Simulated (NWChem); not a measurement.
|  | SMILES | formula | geometry optimised at |
|---|---|---|---|
| A | [SH][Al]([F])[Cl] | AlHSClF | PBE0/def2-SVP |
| B | [OH][Sb]([OH])[F] | SbH2O2F | PBE0/def2-SVP |
| C | COB(Cl)I | CH3BClIO | PBE0/def2-SVP |
| D | OB1COC1 | C2H5BO2 | PBE0/def2-SVP |

Problem. Rank by dipole moment, lowest first, as NWChem gives it at OLYP/def2-SVP; def2 core potentials past Kr. Flexible species stand in one conformer each, which need not be the lowest.

Solution. B (0.61 D), A (1.07 D), C (2.38 D), D (2.70 D)
